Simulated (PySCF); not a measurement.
A species of formula C7H13FOSi has this rotational fingerprint, computed with PBE0/pcSseg-1 in PySCF (dipole) on a GFN2-xTB geometry, gas phase:

| Property | Result |
| --- | --- |
| Rotational constants | A = 1959, B = 485.5, C = 414.0 MHz |
| Dipole components | \|μa\| = 0.14 D, \|μb\| = 1.36 D, \|μc\| = 1.30 D |
| Inertial defect | -78.12 u·Å² |
| κ | -0.91 |

Question: Which structure is it? (One computed conformer of each.)
A. `[CH2:1]=[C:2]([CH3:3])/[CH:4]=[C:5](\[CH3:6])[O:7][SiH2:8][CH2:9][F:10]` with C1–C2–C4–C5 -177°, C4–C5–O7–Si8 4°, C5–O7–Si8–C9 66°, O7–Si8–C9–F10 169°
B. `[CH3:1]/[C:2]([C:3](=[O:4])[F:5])=[C:6](\[SiH3:7])[CH:8]([CH3:9])[CH3:10]` with C1–C2–C3–O4 165°, C2–C6–C8–C9 -112°
C. `[CH2:1]=[C:2]([CH3:3])/[CH:4]=[C:5](\[CH2:6][CH2:7][F:8])[SiH2:9][OH:10]` with C1–C2–C4–C5 48°, C4–C5–C6–C7 -105°, C5–C6–C7–F8 -76°, C4–C5–Si9–O10 -168°, C5–Si9–O10–H -59°
D. `[CH3:1][C:2]#[C:3][Si@@H:4]([F:5])[C@H:6]([CH3:7])[O:8][CH2:9][CH3:10]` with C3–Si4–C6–C7 -155°, Si4–C6–O8–C9 -131°, C6–O8–C9–C10 81°
E. `[CH3:1][CH2:2]/[C:3](=[CH:4]\[SiH2:5][CH2:6][F:7])[C:8]([CH3:9])=[O:10]` with C1–C2–C3–C4 -99°, C3–C4–Si5–C6 179°, C4–Si5–C6–F7 179°, C2–C3–C8–C9 -157°
F. `[CH3:1][C:2]([CH3:3])([CH3:4])/[C:5]([SiH3:6])=[CH:7]\[C:8](=[O:9])[F:10]` with C5–C7–C8–O9 10°

Answer: E. It is CC/C(=C\[SiH2]CF)C(C)=O, a near-prolate asymmetric top, point group C1. The candidates at the same level (rigid rotor, commonest isotopes):

```tsv
SMILES	A (MHz)	B (MHz)	C (MHz)	μa (D)	μb (D)	μc (D)	Δ (u·Å²)	point group	rotor
CC/C(=C\[SiH2]CF)C(C)=O	1959	485.5	414.0	0.14	1.36	1.30	-78.12	C1	near-prolate asymmetric top
C=C(C)/C=C(\C)O[SiH2]CF	1767	525.9	437.5	2.04	1.03	0.64	-91.82	C1	asymmetric top
C/C(C(=O)F)=C(\[SiH3])C(C)C	1452	834.9	607.3	2.47	1.64	0.07	-121.18	C1	asymmetric top
CC(C)(C)/C([SiH3])=C\C(=O)F	1450	832.0	605.0	3.37	0.65	0.15	-120.57	C1	asymmetric top
CC#C[Si@@H](F)[C@H](C)OCC	1133	814.6	508.5	1.23	2.74	1.15	-72.78	C1	asymmetric top
C=C(C)/C=C(\CCF)[SiH2]O	1655	680.8	514.7	2.42	1.64	0.06	-65.70	C1	asymmetric top
```

`CC(C)(C)/C([SiH3])=C\C(=O)F` has B 71 % too high; `C/C(C(=O)F)=C(\[SiH3])C(C)C` has B 72 % too high; `C=C(C)/C=C(\C)O[SiH2]CF` has A 10 % too low; `C=C(C)/C=C(\CCF)[SiH2]O` has B 40 % too high; `CC#C[Si@@H](F)[C@H](C)OCC` has B 68 % too high. No structure here is proved a minimum.

Cost: 6 timed runs behind this (PBE0/pcSseg-1 NMR shielding; inputs of 23 atoms) took 46 s to 2.3 min of wall time each (median 64 s), on one thread of various Arm Neoverse processors. The hosts were shared, so the times are rough.
